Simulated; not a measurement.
Program: an electronic-structure code. Geometries: PBE0-D4/def2-TZVP. ΔE: electronic, gas phase. CCSD(T)/CBS adds triple-zeta CCSD(T) − MP2 to the extrapolated MP2 energy (def2 sets, frozen cores). This one scheme is used for every species. Functionals use def2-TZVPP. HSE06 is defined as in plane-wave codes. def2 core potentials past Kr. For Te outer-core shells are correlated without core-valence functions, which leaves a few kJ/mol of doubt a bond. Each species was taken in one conformer, which may not be the lowest.

Consider the formal exchange of groups at a Te–C bond: `O=C=C[TeH]` + `O[SiH3]` → `O[SiH2][TeH]` + `C=C=O`.

```tsv
level	ΔE (kJ/mol)
HSE06	-93.9
HF/CBS(def2)	-86.4
MP2/CBS(def2)	-87.6
CCSD/CBS(def2)	-89.4
```

What does CCSD(T)/CBS give? (An estimate is asked.)

The program gave: -87.7 kJ/mol. The listed levels differ from it by -6.2, 1.3, 0.1, -1.7 kJ/mol.

Largest T1 diagnostic among the species: 0.016.

From BLYP to BHLYP (50 % exact exchange), in def2-TZVPP and without D4, ΔE moves by −4.7 kJ/mol. Leaving LDA and LC-ωPBE aside and taking each functional with its dispersion term where it has one, the values, not all of them listed here, spread over 11.8 kJ/mol, from r2SCAN0-D4 to BLYP-D4. LDA lies −4.3 kJ/mol from PBE without D4.

CCSD(T)/CBS has its own doubt, a few kJ/mol and more with outer-core shells, so smaller differences from it don't rank the levels.

Wall times of runs on species here (5 to 7 atoms): BLYP-D4/def2-TZVPP single point (4 runs), 0.7 to 2.2 s each; LC-wPBE/def2-TZVPP single point (2 runs), 1.9 to 2.5 s each; PBE0-D4/def2-TZVP relaxation (4 runs), 6 to 32 s each; PBE0-D4/def2-TZVP vibrational analysis (4 runs), 21 to 88 s each. They ran on 2 threads of Arm Neoverse V1 or Arm Neoverse V2 (where recorded). Some hosts were shared with other jobs. The program was a development build.
